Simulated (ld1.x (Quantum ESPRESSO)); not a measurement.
**Building the PAW potential for indium (PBE, scalar-relativistic).**

| Item | Value |
| --- | --- |
| Element | In |
| Generator | ld1.x (Quantum ESPRESSO) 7.5 |
| Type | PAW |
| Functional | PBE |
| Relativity | scalar-relativistic |
| Frozen core | [Kr] |
| Valence charge | 13 |
| Reference configuration | 4d10 5s2 5p1 |
| Partial waves | 5s (bound): rcut 2.15, rcutus 2.50 bohr; 5s channel at 2.7 Ry: rcut 2.15, rcutus 2.50 bohr; 5p (bound): rcut 2.50, rcutus 2.90 bohr; 5p channel at 4.5 Ry: rcut 2.50, rcutus 2.90 bohr; 4d (bound): rcut 1.35, rcutus 1.65 bohr; 4d channel at -0.6 Ry: rcut 1.35, rcutus 1.65 bohr |
| Local potential | all-electron potential smoothed inside 1.75 bohr (lloc = -1) |
| Core correction | Bessel-smoothed model core inside 0.85 bohr |
| Augmentation charge | BESSEL, radius 1.50 bohr |

All-electron outer shells of the reference configuration (PBE, scalar-relativistic, ld1.x):

```csv
shell,level (eV),outermost node (bohr),outermost maximum (bohr)
4s,-119.66,0.41,0.77
4p,-78.13,0.42,0.82
4d,-18.62,0.40,0.94
5s,-8.21,1.02,2.16
5p,-2.52,1.14,2.85
```

Question: Does the generator finish with these settings?

Answer: Yes, a potential is produced and its reference levels are reproduced.

Question: Estimate the cutoffs (Ry, on a coarse ladder) from which the occupation-weighted sum of valence levels, in a spherical-Bessel basis at the reference potential, stays within 10 and 1 mRy of its value at 400 Ry.

Answer: 45 Ry and 70 Ry.

Question: What does a ghost test show?

Answer: Ghost state, extra bound levels that the all-electron valence spectrum of the same l lacks: s at -5.8 eV. A true bound ghost makes a file unfit for plane-wave use.

Question: Is the overlap operator S = 1 + Σ q|β⟩⟨β| positive definite (Bessel basis up to 400 Ry)?

Answer: Yes: its lowest eigenvalue is 0.26 (p channel).

Question: Which valence shell sets the plane-wave cutoff?

Answer: 4d: its level needs 45 Ry to come within 1 mRy, against 6 Ry for 5s.

Its largest configuration-test error is +24 meV (4d10 5s1 5p1). Test run stopped at test 7 of 7 (negative rho), 1 before it not solved. Not counted: 4d10 5s1 5p0 (solver errors, printed error -2.6 eV).

The calculation behind this took 2.3 s on one thread (processor not recorded).
